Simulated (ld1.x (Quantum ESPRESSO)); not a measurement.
# LDA (PZ) TM dataset for radium, scalar-relativistic all-electron reference.

- Element: radium
- Generator: ld1.x (Quantum ESPRESSO) 7.5
- Type: norm-conserving Troullier–Martins (Kleinman–Bylander form)
- Functional: LDA (PZ)
- Relativity: scalar-relativistic
- Frozen core: [Xe] 4f14 5d10
- Valence charge: 10
- Reference configuration: 6s2 6p6 6d0 7s1.5 7p0 (charge +0.5)
- Partial waves: 6s (bound): rc 2.75 bohr; 6p (bound): rc 2.00 bohr; 5f channel at 0.4 Ry: rc 2.90 bohr; 6d (bound, empty): rc 3.30 bohr
- Local potential: the d channel
- Core correction: none

Occupied shells without a wave of their own: 7s. They enter only through the test configuration that unscreens the potential.

All-electron outer shells of the reference configuration (LDA (PZ), scalar-relativistic, ld1.x):

```tsv
shell	level (eV)	outermost node (bohr)	outermost maximum (bohr)
5d	-72.01	0.46	0.88
6s	-37.93	0.86	1.51
6p	-19.42	0.98	1.84
7s	-5.62	1.99	3.90
6d	-3.78	1.22	2.92
7p	-2.84	2.53	5.33
```

Results:

```json
{"Cutoffs needed": "35 Ry and 45 Ry (the cutoffs (Ry, on a coarse ladder) from which the occupation-weighted sum of valence levels, in a spherical-Bessel basis at the reference potential, stays within 10 and 1 mRy of its value at 400 Ry)", "Ghost test": "no extra level below or beside the all-electron valence levels (s, p, f, d tested) (spherical-Bessel basis up to 400 Ry, 20 bohr box)", "Largest excitation error": "-1459 meV (all-electron minus pseudo) for 6s2 6p6 6d0 7s0 7p0, out of 7 test configurations"}
```

The potential misses its own reference levels by up to 0.6 eV.

Generation and tests took about 2.7 s on one core of a shared server CPU.
